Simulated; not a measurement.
Reactions of C₂H₅FGaI (`FC(I)[CH2][GaH2]`).

Isolated molecules relaxed with PBE0-D4/def2-TZVP; ΔE leaves out vibrations. CBS: MP2 limit from def2 TZ/QZ plus the TZ coupled-cluster correction, frozen cores. This one scheme is used for every species, atoms too. Functionals use def2-TZVPP. No spin–orbit coupling; open shells (•) take unrestricted orbitals. Spin–orbit coupling would lower the free atoms: a little for C, F; clearly for Ga; strongly for I. Elements past krypton have def2 core potentials. For Br, Ga, I, Se outer-core shells are correlated without core-valence functions, so the limit isn't a true one: a few kJ/mol of doubt a bond, and 10 to 20 or more in all where bonds break to atoms. Scalar relativity is left out up to krypton. Each species was taken in one conformer, which may not be the lowest. Close contacts that the SMILES don't draw, and that count in the energies: Ga···I 3.02 Å in `FC(I)[CH2][GaH2]`; Ga···O 2.20 Å in `O[Si](O)(O)[O][GaH2]`.

```
                                                                     reaction  B2PLYP (kJ/mol)  ωB97X-V (kJ/mol)
`FC(I)[CH2][GaH2]` + `F[SiH2]N[SiH3]` → `F[SiH2][N]([SiH3])[GaH2]` + `CC(F)I`              -70               -69
                          `FC(I)[CH2][GaH2]` + BH₃ → `[BH2][GaH2]` + `CC(F)I`                2                 1
                         `FC(I)[CH2][GaH2]` + HBr → `FC(Br)I` + `[CH3][GaH2]`               46                49
                         `FC(I)[CH2][GaH2]` + `PP` → `P[PH][GaH2]` + `CC(F)I`              -54               -54
                         `FC(I)[CH2][GaH2]` + CH₃OH → `CO[CH2][GaH2]` + `FCI`               76                76
                             `FC(I)[CH2][GaH2]` → 2 C• + F• + Ga• + 5 H• + I•             3133              3189
                              `FC(I)[CH2][GaH2]` + H–F → `FCC(F)I` + `[GaH3]`               80                74
                         `FC(I)[CH2][GaH2]` + H₂Se → `[GaH2][SeH]` + `CC(F)I`             -129              -123
      `FC(I)[CH2][GaH2]` + `O[Si](O)(O)O` → `O[Si](O)(O)[O][GaH2]` + `CC(F)I`             -104              -106
                            `FC(I)[CH2][GaH2]` + H₂O → `O[CH2][GaH2]` + `FCI`               97                96
```

Task: Give the CCSD(T)/CBS values in the same order. (An estimate is asked.)

Result: Computed: -66, 10, 58, -53, 92, 3202, 103, -118, -96, 117 kJ/mol.

Largest T1 diagnostic: 0.014, for `P[PH][GaH2]`.

Wall times of runs on species here (2 to 12 atoms): PBE0-D4/def2-TZVPP single point (23 runs), 0.15 to 14 s each on 2 to 4 threads, plus one NVIDIA H100 GPU for 2 of the runs; wB97X-V/def2-TZVPP single point (23 runs), 0.4 to 17 s each on 2 to 4 threads, plus one NVIDIA H100 GPU for 2 of the runs; PBE0-D4/def2-TZVP relaxation (23 runs), 0.76 s to 2.9 min each on 2 to 4 threads, plus one NVIDIA H100 GPU for 4 of the runs; PBE0-D4/def2-TZVP vibrational analysis (22 runs), 0.8 s to 4.1 min each on 2 to 4 threads, plus one NVIDIA H100 GPU for 3 of the runs. They ran on various AMD EPYC, Arm Neoverse and Intel Xeon processors (where recorded). Some hosts and some GPUs were shared, so the times are rough. The program was a development build.
